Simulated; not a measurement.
## Worked example: the step energy

An elementary step of CH$_{10}$F$_{2}$O$_{2}$Si$_{2}$, singlet (CH₆F₂Si₂ ([CH3][Si]([F])([F])[SiH3]) + H₂O + H₂O → CH₄F₂OSi ([CH3][Si]([OH])([F])[F]) + SiH₄ + H₂O; Si–Si, H–O, H–O broken or loosened, Si–O, Si–H, H–O formed or tightened). “Start” and “end” are the PBE0-D4/def2-TZVP structures reached by relaxing down either side of its saddle point, with the molecules still in contact.

Computed with an electronic-structure code (basis: def2-TZVPP and def2-QZVPP); correlated methods freeze the cores.

Energies in eV:

| quantity | end | start |
| --- | --- | --- |
| Hartree–Fock, triple zeta (X = 3) | -26410.67015 | -26409.21222 |
| Hartree–Fock, quadruple zeta (X = 4) | -26411.69720 | -26410.21754 |
| MP2 correlation, X = 3 | -39.27360 | -39.54919 |
| MP2 correlation, X = 4 | -42.57494 | -42.88708 |
| CCSD(T) correlation, X = 3 | -42.00443 | -42.32658 |

**Question.** Work out the step energy at the basis limit: extrapolate Hartree–Fock as E(X) = E∞ + A exp(−7.88 √X) and the MP2 correlation as E(X) = E∞ + B X^−2.97 (the exponents that Neese and Valeev fitted for def2-TZVPP and QZVPP), then add CCSD(T) − MP2 in triple zeta.

**Answer.** Each step is linear, so take the differences first (end − start): Hartree–Fock -1.45793 (X = 3) and -1.47966 (X = 4); MP2 correlation 0.27559 and 0.31214; CCSD(T) correlation 0.32215.
Two points give E∞ = E(4) + w [E(4) − E(3)], with w = 1/(exp(7.88 (2 − √3)) − 1) = 0.1377 for Hartree–Fock and w = 1/((4/3)^2.97 − 1) = 0.7407 for the correlation.
Hartree–Fock: -1.47966 + 0.1377 × (-0.02173) = -1.4827 eV.
MP2 correlation: 0.31214 + 0.7407 × 0.03655 = 0.3392 eV.
CCSD(T) − MP2: 0.32215 − 0.27559 = 0.0466 eV.
Sum: -1.4827 + 0.3392 + 0.0466 = -1.0969 eV, or -25.30 kcal/mol. Plain CCSD(T) in triple zeta gives -1.1358 eV, so the larger basis shifts the result by 0.0389 eV.

No T1 diagnostic of these runs exceeds 0.013.

Labels in which every atom is bracketed show which atoms are joined, not bond orders.

For scale, one of the runs: CCSD(T)/def2-TZVPP, 379 basis functions, launched by `dft run in.yaml --threads 4 --pin off --events-out ev --progress --plain --max-ram 46080MiB --backend cuda --devices 0, --max-vram 37GiB`. Hardware: 4 CPU threads of an AMD EPYC 7R13 and a share of one NVIDIA H100, shared host. Wall time 17 s; peak host memory 0.91 GiB.
